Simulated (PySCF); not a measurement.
In(H)(F)2(AsH3) (AsF₂H₄In), SMILES [AsH3].[F][InH][F] (of its parts, which are bonded in the computed structure), neutral, multiplicity 1.

Geometry: B3LYP-D3(BJ)/def2-SVP. The structure was generated by enumeration; whether it is a known compound was not checked. The def2 effective core potentials stand for the cores of In; spin–orbit coupling is left out.

Two levels are set side by side: PBE/def2-TZVP (PySCF) and CAM-B3LYP/def2-TZVP (PySCF). Same geometry, gas phase. Differences are taken from unrounded values.

```
quantity                     CAM-B3LYP
---------------------------  ---------
orbital gap (eV)                  9.79
highest occupied level (eV)     -10.07
lowest empty level (eV)          -0.28
dipole moment (D)                 4.48
mean polarisability (bohr³)       65.4
```

Question: What does PBE give, and how far is it from CAM-B3LYP? (The exact figures need the calculation; the answer reports its results.)

Answer: 
```
quantity                       PBE  PBE minus CAM-B3LYP
---------------------------  -----  -------------------
orbital gap (eV)              5.24                -4.55
highest occupied level (eV)  -7.36                 2.71
lowest empty level (eV)      -2.13                -1.84
dipole moment (D)             4.23                -0.25
mean polarisability (bohr³)   69.9                  4.5
```

PBE's occupied levels lie high since its potential decays too fast outside the molecule; exact exchange lowers them and widens the gap. PBE's more diffuse valence density responds more strongly to a field. Differences between two approximate levels are no errors against the true value.

Rough cost on one machine, each run with all the roots and properties that it gave: CAM-B3LYP against PBE within a factor of 2.
